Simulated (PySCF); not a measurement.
Species: In(NHMe2)Cl3, C₂H₇Cl₃InN.
Bonds: In1–N2, In1–Cl12, In1–Cl13, In1–Cl14, N2–C3, N2–C4. Hydrogens: H5 on N2; H6, H7, H8 on C3; H9, H10, H11 on C4.

Computed with PBE0-D3(BJ)/def2-SVP geometry optimisation, gas phase, def2 core potentials past Kr (PySCF).

(1) What internal coordinates does the optimisation give?

Results:

(1) 
```tsv
bond	length (Å)
In1–N2	2.283
In1–Cl12, In1–Cl13, In1–Cl14	2.351
N2–C3, N2–C4	1.466
N2–H5	1.022
C3–H6 and 5 like bonds	1.100
```

Bonds in one row agree within 0.01 Å and their mean is given. A selection of angles:
```tsv
angle	degrees
N2–In1–Cl12	100.0
N2–In1–Cl14	96.2
Cl12–In1–Cl13	119.4
Cl12–In1–Cl14	118.2
Cl13–In1–Cl14	115.9
In1–N2–C3	109.6
In1–N2–H5	105.5
C3–N2–C4	113.7
C3–N2–H5	109.2
N2–C3–H6	109.1
N2–C3–H8	111.5
H6–C3–H7	108.4
H6–C3–H8	109.8
```

Torsions: Cl12–In1–N2–C3 -56° (synclinal). The mirror-image conformer, all signs reversed, is as good.

Of the pairs four or more bonds apart, H11···Cl14 is among the closest relative to their van der Waals radii: 2.99 Å, 101 % of the sum of Bondi's values. N2 (nitrogen bonded to 2 C, In and H) is distorted tetrahedral (angles from 105.5° to 113.7°). In1 (indium bonded to 3 Cl and N) has angles from 96.2° to 119.4°.

Point group: near Cs, missed by 0.08 Å at most; the miss may be what the optimiser left on a soft mode. Stationary, but not proved a minimum.

Cost: the PBE0-D3(BJ)/def2-SVP geometry optimisation behind this (14 atoms in its input) took 2.9 min of wall time on one thread of Arm Neoverse V1, with a peak memory of 0.66 GiB. The host was shared, so the time is rough.
